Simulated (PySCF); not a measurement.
C4H4F2O2, SMILES C=C1OC(C(F)F)O1.

The structure is a stationary point at B3LYP-D3(BJ)/def2-SVP. This is a generated structure with no PubChem entry under its InChIKey; it may be hypothetical. Other conformers were not sampled.

The numbers are results of SMD-PBE0/6-31G* (PySCF), not measurements.

Solvation free energies are E(SMD) − E(gas) at the gas-phase geometry, for 1 M in both phases. In vacuum the dipole moment is 0.44 D.

Estimate the solvation free energies in water, cyclohexanone, chlorobenzene. (Estimate from the structure and the level; the computed values follow.)


| solvent | ΔG(solv) (kcal/mol) | its non-electrostatic (CDS) part | dipole (D) |
|---|---|---|---|
| water | -2.4 | 4.8 | 0.43 |
| cyclohexanone | -4.6 | 0.3 | 0.42 |
| chlorobenzene | -4.3 | -0.2 | 0.43 |
